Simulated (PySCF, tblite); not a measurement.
Isomers of C5H10F2O2Si, one GFN2-xTB conformer each. Single-point energies are computed at PBE0/pcSseg-1 (PySCF, gas phase, no added dispersion term), electronic only.

```tsv
SMILES	GFN2-xTB relative energy (kJ/mol)
CC[C@]1(C(F)F)CO[SiH2]O1	0.0
CO[C@@H]1[C@H]([SiH3])[C@H]1OC(F)F	372.9
CC[C@](F)([SiH2]F)C(=O)OC	114.4
FC(F)OCO[SiH]1CCC1	240.6
```

Conformers: `[CH3:1][CH2:2][C@:3]1([CH:4]([F:5])[F:6])[CH2:7][O:8][SiH2:9][O:10]1` with C1–C2–C3–C4 -64°, C2–C3–C4–F5 -55°, C2–C3–C7–O8 -97°, C3–C7–O8–Si9 -19°, C7–O8–Si9–O10 8°, O8–Si9–O10–C3 7°; `[CH3:1][O:2][C@@H:3]1[C@H:4]([SiH3:5])[C@H:6]1[O:7][CH:8]([F:9])[F:10]` with C1–O2–C3–C4 151°, C4–C6–O7–C8 -77°, C6–O7–C8–F9 -80°; `[CH3:1][CH2:2][C@:3]([F:4])([SiH2:5][F:6])[C:7](=[O:8])[O:9][CH3:10]` with C1–C2–C3–F4 -62°, C2–C3–Si5–F6 44°, C2–C3–C7–O8 65°, C3–C7–O9–C10 -178°; `[F:1][CH:2]([F:3])[O:4][CH2:5][O:6][SiH:7]1[CH2:8][CH2:9][CH2:10]1` with F1–C2–O4–C5 -156°, C2–O4–C5–O6 62°, O4–C5–O6–Si7 55°, C5–O6–Si7–C8 179°, O6–Si7–C8–C9 -130°, Si7–C8–C9–C10 16°, C8–C9–C10–Si7 -16°, O6–Si7–C10–C9 118°.

Problem. What does PBE0/pcSseg-1 give for the same structures?

Solution. 
```tsv
SMILES	PBE0/pcSseg-1 E (Eh)	PBE0/pcSseg-1 (kJ/mol)	GFN2-xTB (kJ/mol)	point group
CC[C@]1(C(F)F)CO[SiH2]O1	-835.47383	0.0	0.0	C1
CC[C@](F)([SiH2]F)C(=O)OC	-835.46842	14.2	114.4	C1
FC(F)OCO[SiH]1CCC1	-835.42918	117.2	240.6	C1
CO[C@@H]1[C@H]([SiH3])[C@H]1OC(F)F	-835.35614	309.0	372.9	C1
```

Both levels put the same isomer lowest; measured from each level's own lowest isomer, the values differ by up to 123.4 kJ/mol (FC(F)OCO[SiH]1CCC1: 240.6 against 117.2). As drawn, the lowest has an Si–O bond, which the highest lacks; the highest has a three-membered ring and an Si–C bond, which the lowest lacks.

Problem. Which frontier levels, dipoles and rotational constants go with these structures?

Solution. 
```tsv
SMILES	HOMO (eV, PBE0/pcSseg-1)	LUMO (eV)	dipole (D)	A, B, C (MHz)
CC[C@]1(C(F)F)CO[SiH2]O1	-8.20	0.37	1.78	1566, 985.4, 786.4
CC[C@](F)([SiH2]F)C(=O)OC	-8.17	-0.38	2.01	1579, 806.9, 681.4
FC(F)OCO[SiH]1CCC1	-7.98	0.46	2.59	2833, 502.9, 479.8
CO[C@@H]1[C@H]([SiH3])[C@H]1OC(F)F	-7.66	0.77	2.20	1634, 600.6, 500.0
```

Problem. What happens when harmonic zero-point energies from GFN2-xTB frequencies are added?

Solution. 
| SMILES | ZPE (kJ/mol) | electronic (kJ/mol) | with ZPE (kJ/mol) |
| --- | --- | --- | --- |
| CC[C@]1(C(F)F)CO[SiH2]O1 | 388.4 | 0.0 | 0.0 |
| CC[C@](F)([SiH2]F)C(=O)OC | 378.3 | 14.2 | 4.1 |
| FC(F)OCO[SiH]1CCC1 | 390.1 | 117.2 | 118.9 |
| CO[C@@H]1[C@H]([SiH3])[C@H]1OC(F)F | 369.9 | 309.0 | 290.5 |

The zero-point energies span 20.2 kJ/mol. The order is unchanged.

Problem. As an exercise, what shares would exp(−E/RT) give at 500 K from these electronic energies alone (no entropy, no degeneracies)?

Solution. RT = 4.157 kJ/mol: CC[C@]1(C(F)F)CO[SiH2]O1 96.8 %, CC[C@](F)([SiH2]F)C(=O)OC 3.2 %, FC(F)OCO[SiH]1CCC1 under 0.1 %, CO[C@@H]1[C@H]([SiH3])[C@H]1OC(F)F under 0.1 %.

Wall-clock times with 20 atoms in the input: PBE0/pcSseg-1 NMR shielding in PySCF (4 runs), 50 s to 2.2 min each. They ran on one thread of various Arm Neoverse and Intel Xeon processors. The times give a sense of scale. The hosts were shared, so the times are rough.
